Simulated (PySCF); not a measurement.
Checking a proposed structure

A compound C5H11N3Si gives the data below (simulated from a calculation) and was assigned the structure `CCn1nnc([SiH3])c1C`.

13C{1H} NMR (computed): δ 145.6 (CH), 127.3 (C), 54.7 (CH), 26.4 (CH3, 2C).

1H NMR (600 MHz, computed): δ 7.81 (s, 1H), 4.51 (s, 3H), 4.41 (sept, 1H), 1.76 (d, 6H).

Theoretical values (PySCF 2.14): NMR shieldings at PBE0/pcSseg-1/GIAO, geometry: GFN2-xTB. Single conformer, relativity neglected, isolated molecule, equivalent nuclei averaged.

Shifts are taken against calculated references (same method and geometry level): 1H and 13C against TMS.

Question: Compare with the shifts computed for the proposed structure, pairing carbons in order of shift.

Answer: Structure with atom numbers: `[CH3:1][CH2:2][n:3]1[n:4][n:5][c:6]([SiH3:7])[c:8]1[CH3:9]`. Each H is labelled by its parent atom.

```csv
atom,computed for proposal,given list,difference
C8,145.4,145.6,-0.2
C6,137.4,127.3,+10.1
C2,44.2,54.7,-10.5
C1,18.4,26.4,-8.0
C9,11.2,26.4,-15.2
```

The rms difference is 10.1 ppm and the largest -15.2 ppm at C9 (methyl carbon on an aromatic ring). The proposal also would give 5 carbon signals, not 4. The carbon types in order of shift don't match either: C, C, CH2, CH3, CH3 for the proposal against CH, C, CH, CH3, CH3 in the data. The proposal doesn't fit.

Question: Which isomer fits?

Answer: SMILES CC(C)n1nncc1[SiH3].

Carbon types of the structure: 1 × C, 2 × CH, 2 × CH3, leaving 3 H on heteroatoms. δC 145.6: aromatic CH next to a ring nitrogen; the adjacent pyridine-type nitrogen withdraws density from it. δC 127.3: substituted aromatic carbon next to a ring nitrogen. δC 26.4: methyl carbon; saturated and bonded to C and H only. δH 4.41: hydrogen on an sp3 CH bonded to N; its carbon carries N, which withdraws density.

Other isomers checked: CC(C)c1cnn([SiH3])n1 (rms 14.4 ppm); Cc1cnnn1[SiH](C)C (rms 25.9 ppm).

The data come from this structure; uniqueness wasn't tested.

Shifts are as computed. Against solution values, carbons near 30 ppm lie about +3 ppm off and those near 130 ppm about +5 ppm. Of 1211 compounds with measured shifts, 218 miss one by over three times the rms of a fit or turn the order of signals round; such compounds aren't used in these exercises. Multiplicities follow the n + 1 count of equivalent neighbours, as no J values were calculated; m marks all less simple cases, F and P coupling included.

Time and hardware: 4 timed runs behind this (PBE0/pcSseg-1 NMR shielding; inputs of 20 atoms) needed 90 s to 2.5 min of wall time each, on one thread of Arm Neoverse N1 (where recorded). Some hosts were shared with other jobs.
